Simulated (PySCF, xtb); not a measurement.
Al(Cl)3(HOMe) (CH4AlCl3O), SMILES OC.[Cl][Al]([Cl])[Cl] (of its parts, which are bonded in the computed structure), neutral, multiplicity 1.

GFN2-xTB run with xtb at its own geometry gives an orbital gap of 7.06 eV and a dipole moment of 5.70 D.

Coordinates come from a B3LYP-D3(BJ)/def2-SVP optimisation. The structure was generated by enumeration; whether it is a known compound was not checked.

### Question
What does PySCF with PBE/def2-TZVP give? (An estimate is asked for; the answer gives what the named calculation found.)

### Answer
gap 5.77 eV (levels -7.16 and -1.38 eV), dipole 5.82 D.
